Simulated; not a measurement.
Reactions of C₂H₈GaNSi (`[NH2][Ga]1[CH2]C[SiH2]1`).

Isolated molecules relaxed with PBE0-D4/def2-TZVP; ΔE leaves out vibrations. CCSD(T)/CBS adds triple-zeta CCSD(T) − MP2 to the extrapolated MP2 energy (def2 sets, frozen cores). This one scheme is used for every species, atoms too. DFT in def2-TZVPP. B3LYP here is the variant with VWN-RPA as its local correlation; programs differ in this. Open shells (•) are unrestricted, without spin–orbit coupling. Spin–orbit coupling would lower the free atoms: a little for C, Si; clearly for Ga. Bonds to Ga are less sure, by a few kJ/mol each and by 10 to 20 or more in all where they break to atoms, as the def2 sets lack core-valence functions. Scalar relativity is left out up to krypton. One conformer a species, not always the lowest.

| reaction | MP2/CBS(def2) (kJ/mol) | B3LYP-D4 (kJ/mol) | ωB97M-V (kJ/mol) | B2PLYP (kJ/mol) | CCSD(T)/CBS(def2) (kJ/mol) |
| --- | --- | --- | --- | --- | --- |
| `[NH2][Ga]1[CH2]C[SiH2]1` → `[SiH3][CH2][Ga]1[CH2][NH]1` | 158 | 160 | 164 | 157 | 159 |
| `[NH2][Ga]1[CH2]C[SiH2]1` → `C=[CH][Ga]([NH2])[SiH3]` | 25 | 3 | 19 | 7 | 12 |
| `[NH2][Ga]1[CH2]C[SiH2]1` → `C[N]1C[SiH2][GaH]1` | 73 | 55 | 64 | 61 | 68 |
| `[NH2][Ga]1[CH2]C[SiH2]1` → 2 C• + Ga• + 8 H• + N• + Si• | 4501 | 4437 | 4454 | 4392 | 4460 |
| `[NH2][Ga]1[CH2]C[SiH2]1` + H₂ → `C1[CH2][GaH][SiH2]1` + NH₃ | 41 | 28 | 26 | 29 | 33 |
| `[NH2][Ga]1[CH2]C[SiH2]1` → `[CH3][GaH]/[N]=C\[SiH3]` | 104 | 69 | 88 | 75 | 91 |
| `[NH2][Ga]1[CH2]C[SiH2]1` → `C[Si@H]1N[C@@H]1[GaH2]` | 116 | 108 | 105 | 111 | 117 |

Largest T1 diagnostic: 0.017, for `C[N]1C[SiH2][GaH]1`.

Wall-clock times of runs on species here (2 to 13 atoms): B97M-V/def2-TZVPP single point (2 runs), 0.15 to 1.2 s each on 2 threads; PBE0-D4/def2-TZVP relaxation (9 runs), 0.15 to 70 s each on 2 to 4 threads, plus one NVIDIA H100 GPU for 6 of the runs. They ran on AMD EPYC 7R13 or Intel Xeon Platinum 8488C (where recorded). Some hosts and some GPUs were shared, and the program was a development build.
